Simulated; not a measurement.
Reactions of `CO[SiH3]`.

Program: an electronic-structure code. Geometries: PBE0-D4/def2-TZVP. ΔE: electronic, gas phase. CCSD(T)/CBS is the MP2 limit (def2-TZVPP, def2-QZVPP) plus CCSD(T) − MP2 in def2-TZVPP, frozen cores. This one scheme is used for every species, atoms too. DFT in def2-TZVPP. B3LYP here is the variant with VWN-RPA as its local correlation; programs differ in this. Open shells (•) are unrestricted, without spin–orbit coupling. Spin–orbit coupling would lower the free atoms: a little for Cl. Scalar relativity is left out up to krypton. Each species was taken in one conformer, which may not be the lowest.

```json
{"reaction": "`CO[SiH3]` + CH₃NH₂ → `CN[SiH3]` + CH₃OH", "HF/CBS(def2) (kJ/mol)": "51", "B3LYP-D4 (kJ/mol)": "43", "B2PLYP (kJ/mol)": "45"}
{"reaction": "`CO[SiH3]` + `[CH3]`• → `CO[SiH2]`• + CH₄", "HF/CBS(def2) (kJ/mol)": "-31", "B3LYP-D4 (kJ/mol)": "-67", "B2PLYP (kJ/mol)": "-65"}
{"reaction": "`CO[SiH3]` → H• + `CO[SiH2]`•", "HF/CBS(def2) (kJ/mol)": "326", "B3LYP-D4 (kJ/mol)": "399", "B2PLYP (kJ/mol)": "399"}
{"reaction": "`CO[SiH3]` + `C[O][ZnH]` → `[SiH3]C[O][ZnH]` + CH₃OH", "HF/CBS(def2) (kJ/mol)": "128", "B3LYP-D4 (kJ/mol)": "102", "B2PLYP (kJ/mol)": "107"}
{"reaction": "`CO[SiH3]` + `O[Si]F` → `F[Si]O[SiH3]` + CH₃OH", "HF/CBS(def2) (kJ/mol)": "-16", "B3LYP-D4 (kJ/mol)": "-11", "B2PLYP (kJ/mol)": "-10"}
{"reaction": "`CO[SiH3]` → `[CH2]` (triplet) + `O[SiH3]`", "HF/CBS(def2) (kJ/mol)": "246", "B3LYP-D4 (kJ/mol)": "380", "B2PLYP (kJ/mol)": "375"}
{"reaction": "`CO[SiH3]` + `CBC=O` → `CBC(C)=O` + `O[SiH3]`", "HF/CBS(def2) (kJ/mol)": "-74", "B3LYP-D4 (kJ/mol)": "-88", "B2PLYP (kJ/mol)": "-90"}
{"reaction": "`CO[SiH3]` + `FC1BN1` → `CN1BC1F` + `O[SiH3]`", "HF/CBS(def2) (kJ/mol)": "-35", "B3LYP-D4 (kJ/mol)": "-41", "B2PLYP (kJ/mol)": "-43"}
{"reaction": "`CO[SiH3]` + Cl• → `CO[SiH2]`• + HCl", "HF/CBS(def2) (kJ/mol)": "4", "B3LYP-D4 (kJ/mol)": "-41", "B2PLYP (kJ/mol)": "-39"}
{"reaction": "`CO[SiH3]` + `NB(F)F` → `FB(F)N[SiH3]` + CH₃OH", "HF/CBS(def2) (kJ/mol)": "50", "B3LYP-D4 (kJ/mol)": "47", "B2PLYP (kJ/mol)": "47"}
```

Give the CCSD(T)/CBS values in the same order. (Estimate.)

The calculation gave: 43, -61, 411, 100, -11, 380, -93, -45, -40, 43 kJ/mol.

Largest T1 diagnostic: 0.017, for `C[O][ZnH]`.

Wall times of runs on species here (2 to 12 atoms): PBE0-D4/def2-TZVPP single point (20 runs), 0.2 to 9.6 s each on 2 to 4 threads; B3LYP-D4/def2-TZVPP single point (20 runs), 0.25 to 16 s each on 2 to 4 threads; CCSD(T)/def2-QZVPP single point (6 runs), 0.95 to 87 s each on 2 threads, plus one NVIDIA H100 GPU for one of the runs; MP2/def2-QZVPP single point (12 runs), 4.3 to 66 s each on 2 to 4 threads; CCSD(T)/def2-TZVPP single point (18 runs), 0.25 s to 6.2 min each on 2 to 4 threads; PBE0-D4/def2-TZVP vibrational analysis (18 runs), 1.5 s to 9.2 min each on 2 threads. They ran on various AMD EPYC and Arm Neoverse processors (where recorded). Some hosts and some GPUs were shared, and the program was a development build.
